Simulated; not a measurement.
Reaction (ligand exchange at the Si–O bond): `CCO[SiH2]Cl` + CH₃OH → `CO[SiH2]Cl` + `CCO`

Computed with an electronic-structure code on PBE0-D4/def2-TZVP structures; ΔE is electronic, products minus reactants. CCSD(T)/CBS is the MP2 limit (def2-TZVPP, def2-QZVPP) plus CCSD(T) − MP2 in def2-TZVPP, frozen cores. This one scheme is used for every species. Functionals use def2-TZVPP. Each species was taken in one conformer, which may not be the lowest.

| level | ΔE (kcal/mol) |
| --- | --- |
| ωB97X-V | 0.3 |
| MP2/def2-TZVPP | 0.4 |

What does CCSD(T)/CBS give? (Estimate.)

Computed: +0.5 kcal/mol. The listed levels differ from it by -0.2, -0.1 kcal/mol.

Largest T1 diagnostic among the species: 0.010.

Leaving LDA and LC-ωPBE aside and taking each functional with its dispersion term where it has one, the values, not all of them listed here, spread over 0.3 kcal/mol, from PBE-D4 to BHLYP-D4.

CCSD(T)/CBS has its own doubt, a few kJ/mol and more with outer-core shells, so smaller differences from it don't rank the levels.

Wall-clock times of runs on species here (6 to 12 atoms): PBE-D4/def2-TZVPP single point (4 runs), 1.4 to 4.7 s each; PBE0-D4/def2-TZVP vibrational analysis (4 runs), 29 s to 5.1 min each. They ran on 2 to 4 threads of Arm Neoverse N1 (where recorded). Some hosts were shared, so the times are rough. The program was a development build.
